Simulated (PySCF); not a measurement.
Species: [Ag(edt)F2]2-, C₂H₂AgF₂S₂ (charge -2 and doublet state).
Cartesian coordinates in Å at the PBE0-D3(BJ)/def2-SVP level; atoms count from 1:
```xyz
9
C2H2AgF2S2 angstrom
Ag    -1.2144   -1.2357    0.0041
S      1.2782   -1.1379    0.0074
C      1.5300    0.5907    0.0001
C      0.5633    1.5414   -0.0057
S     -1.1608    1.2594   -0.0059
H      2.5813    0.9255   -0.0003
H      0.8803    2.5982   -0.0104
F     -3.2903   -1.2302    0.0424
F     -1.1677   -3.3114   -0.0318
```

Method used: PBE0-D3(BJ)/def2-SVP geometry optimisation, gas phase, def2 core potentials past Kr in PySCF.

Which atoms are bound to Ag1, and at what distances?

4 atoms: F8 2.076 Å, F9 2.077 Å, S2 2.494 Å, S5 2.496 Å. The nearest atom not counted as bound is C3, at 3.30 Å (others tie with it).

List the angles at Ag1.

```
    angle  degrees  distance of the outer atoms (Å)
S2–Ag1–F8    177.3                             4.57
S5–Ag1–F9    177.2                             4.57
F8–Ag1–F9     91.5                             2.97
S5–Ag1–F8     91.1                             3.28
S2–Ag1–F9     91.0                             3.27
S2–Ag1–S5     86.5                             3.42
```

What is the shape at Ag1?

Square planar: angles from 86.5° to 177.3°; τ4 = (360° − α − β)/141° = 0.04 with α and β the two widest (0 for a square, 1 for a tetrahedron).

What are the other bond lengths?

S2–C3, C4–S5 1.747 Å; C3–C4 1.356 Å; C3–H6, C4–H7 1.103 Å.

Give some angles away from the centre.

Ag1–S2–C3 100.5°, S2–C3–C4 126.2°.

What are the rotational constants (commonest isotopes, rigid rotor)?

A = 1774, B = 1043, C = 657.1 MHz: an asymmetric top.

Charge -2, doublet. ⟨S²⟩ = 0.755 (exact for a doublet: 0.75). Whether so highly charged an anion holds all its electrons in the gas phase wasn't checked; a finite basis holds them in any case. The ion is multiply charged and computed without counter-ions or solvent. The geometry's basis has no diffuse functions, a weakness for an anion. Stationary, but not proved a minimum.

Caution for open-shell metal species: one SCF solution and one stationary point were followed, and a lower state or a bent or distorted shape isn't ruled out.

The PBE0-D3(BJ)/def2-SVP geometry optimisation behind this (9 atoms in its input) took 49 s of wall time on one thread (processor not recorded).
